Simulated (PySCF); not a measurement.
C9H8N2S, SMILES Cc1ccsc1-c1cncnc1.

The structure is a stationary point at B3LYP-D3(BJ)/def2-SVP. The structure was generated by enumeration, and PubChem lists no compound with its InChIKey, so it may never have been made. Other conformers were not sampled.

Two levels are set side by side: TDA-PBE/def2-SVP (PySCF) and TDA-LC-ωPBE/def2-SVP (PySCF). Vertical, same geometry. The lowest singlet is HOMO→LUMO 77 %, HOMO−1→LUMO 22 % with PBE and HOMO−2→LUMO+1 78 %, HOMO→LUMO+1 13 % with the other functional; states are paired by order. Differences are taken from unrounded values.

| quantity | TDA-PBE |
|---|---|
| lowest singlet excitation (eV) | 3.35 |
| lowest triplet excitation (TDA) (eV) | 2.97 |
| first bright state (f over 0.05) (eV) | 4.19 |
| its oscillator strength | 0.23 |

These are the TDA-PBE values. What does TDA-LC-ωPBE give? (An estimate is asked for; the answer gives what the named calculation found.)


```csv
quantity,TDA-LC-ωPBE,TDA-PBE minus TDA-LC-ωPBE
lowest singlet excitation (eV),4.64,-1.29
lowest triplet excitation (TDA) (eV),3.23,-0.27
first bright state (f over 0.05) (eV),5.34,-1.16
its oscillator strength,0.49,-0.25
```

A lower first singlet is the usual sign of a functional without exact exchange. Differences between two approximate levels are no errors against the true value.

Rough cost on one machine, each run with all the roots and properties that it gave: TDA-LC-ωPBE against TDA-PBE about 3 times.
